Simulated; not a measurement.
Values are calculated unless marked as measured or tabulated.
All-electron atom: Ac32+ in [Kr] 4d10 4f11. Code: a radial shooting solver on a logarithmic mesh with Libxc functionals. Model: non-relativistic Kohn-Sham, LDA (Slater exchange, Perdew-Wang correlation), spin-unpolarised, spherical densities, point nucleus; relativity is left out, which matters for an element this heavy. Some entries of the table are withheld. Estimate them.

orbital,occ.,eigenvalue (eV),<1/r> (bohr^-1),r(max) (bohr)
1s,2,-94705.97,88.40,0.01129
2s,2,-17128.60,20.94,0.06113
2p,6,-16590.51,20.98,0.04731
3s,2,-4988.744,8.234,0.1654
3p,6,-4727.740,8.200,0.1551
3d,10,-4239.727,8.145,0.1209
4s,2,-1903.611,3.800,0.3581
4p,6,-1784.026,3.733,0.3544
4d,10,-1562.280,3.600,0.3407
4f,11,-1260.334,(1),0.2864
5s,0,-984.8471,2.041,0.6847
5p,0,-931.4119,1.991,(2)

Answer. 
(1) 4f <1/r> (bohr^-1): 3.394
(2) 5p r(max) (bohr): 0.6950

Cost: the run behind this took 0.13 s of wall time on one thread (processor not recorded).
